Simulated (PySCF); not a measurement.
**Structure elucidation problem**

An unknown has the formula C₅H₈O₂. Its calculated NMR data are:

¹H NMR (500 MHz, computed): δ 3.90 (m, 4H), 2.34 (m, 4H).

¹³C{¹H} NMR (computed): δ 213.8 (C), 73.3 (CH2, 2C), 46.8 (CH2, 2C).

Theory: geometry: PBE0-D3(BJ)/def2-TZVP, GIAO B97-2/pcSseg-2 shieldings, in PySCF 2.14.0 with density-fitted response routines (one computed conformer, no relativistic terms, gas phase, equivalent nuclei averaged).

References, each an isolated molecule treated in the same way: ¹H and ¹³C vs TMS.

Which of these isomers gave the spectra?
A. C=CC(=O)OCC
B. COC(=O)C1CC1
C. O=C1CCOCC1

## Answers

C. 

1. Rings plus π bonds: 2 (1 ring in the answer).
2. 3 carbon signals for 5 carbons: some carbons are equivalent by symmetry or fast rotation.
3. Carbon types of the structure: 1 × C, 4 × CH2, which accounts for all hydrogens.
4. δC 213.8: ketone carbonyl carbon; the double bond to the heteroatom, with no lone-pair donor beside it, deshields it most.
5. δC 73.3: sp3 CH2 bonded to O; deshielded by the electronegative neighbour.
6. δC 46.8: sp3 CH2 α to a carbonyl; the adjacent C=O deshields it moderately.
7. δH 3.90: hydrogen on an sp3 CH2 bonded to O; its carbon carries O, which withdraws density.
8. δH 2.34: hydrogen on an sp3 CH2 α to a carbonyl; α to C=O.

The others: C=CC(=O)OCC would give 5 carbon signals, not 3; COC(=O)C1CC1 would give 4 carbon signals, not 3.

Shifts are as computed. Against solution values, carbons near 30 ppm lie about +3 ppm off and those near 130 ppm about +7 ppm. Of 1211 compounds with measured shifts, 218 miss one by over three times the rms of a fit or turn the order of signals round; such compounds aren't used in these exercises. No couplings were computed; multiplicities are counted from neighbouring protons, with m where these are inequivalent, close in shift, in a saturated or five-membered ring or joined by F or P, and br s for small geminal =CH2 splittings.

Run times: 3 timed runs behind this (B97-2/pcSseg-2 NMR shielding; inputs of 15 atoms) took 57 to 63 s of wall time each, on one thread of various Arm Neoverse and Intel Xeon processors. The hosts were shared, so the times are rough.
